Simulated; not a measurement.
Reactions of `C[NH][GeH2][NH2]`.

Computed with an electronic-structure code on PBE0-D4/def2-TZVP structures; ΔE is electronic, products minus reactants. CCSD(T)/CBS adds triple-zeta CCSD(T) − MP2 to the extrapolated MP2 energy (def2 sets, frozen cores). This one scheme is used for every species. DFT in def2-TZVPP. B3LYP here is the variant with VWN-RPA as its local correlation; programs differ in this. For Ge outer-core shells are correlated without core-valence functions, which leaves a few kJ/mol of doubt a bond. Scalar relativity is left out up to krypton. One conformer a species, not always the lowest.

```tsv
reaction	CCSD(T)/CBS(def2) (kcal/mol)
`C[NH][GeH2][NH2]` + CH₃NH₂ → `C[NH][GeH2][NH]C` + NH₃	?
`C[NH][GeH2][NH2]` + HCl → `C[NH][GeH2][Cl]` + NH₃	-19.2
`C[NH][GeH2][NH2]` → `[NH2][GeH]` + CH₃NH₂	22.4
`C[NH][GeH2][NH2]` + `NCF` → `CC(N)F` + `[NH2][GeH2][NH2]`	-14.8
`C[NH][GeH2][NH2]` + H–F → `[NH2][GeH2][F]` + CH₃NH₂	-14.7
`C[NH][GeH2][NH2]` + `CSC[SiH3]` → `C[NH][GeH2][SiH3]` + `CSCN`	?
`C[NH][GeH2][NH2]` + `N[SiH2]N` → `N[SiH2][NH][GeH2][NH2]` + CH₃NH₂	-3.3
`C[NH][GeH2][NH2]` → `[GeH2]` + `CNN`	82.1
`C[NH][GeH2][NH2]` + `[NH2][GeH2][OH]` → `[NH2][GeH2][O][GeH2][NH2]` + CH₃NH₂	?
`C[NH][GeH2][NH2]` + `N[SiH](N)F` → `[NH2][GeH2][NH][SiH](N)F` + CH₃NH₂	-4.3
```

Problem. Fill in the missing values. (Estimate.)

Solution. Computed: `C[NH][GeH2][NH2]` + CH₃NH₂ → `C[NH][GeH2][NH]C` + NH₃: -1.5 kcal/mol; `C[NH][GeH2][NH2]` + `CSC[SiH3]` → `C[NH][GeH2][SiH3]` + `CSCN`: +14.5 kcal/mol; `C[NH][GeH2][NH2]` + `[NH2][GeH2][OH]` → `[NH2][GeH2][O][GeH2][NH2]` + CH₃NH₂: -11.9 kcal/mol.

Largest T1 diagnostic: 0.015, for `[NH2][GeH]`.

Wall-clock times of runs on species here (2 to 15 atoms): PBE0-D4/def2-TZVPP single point (23 runs), 0.15 to 14 s each on 2 to 4 threads, plus one NVIDIA H100 GPU for 4 of the runs; PBE0-D4/def2-TZVP vibrational analysis (18 runs), 1.2 s to 3.2 min each on 2 to 4 threads. They ran on various AMD EPYC, Arm Neoverse and Intel Xeon processors (where recorded). Some hosts and some GPUs were shared with other jobs. The program was a development build.
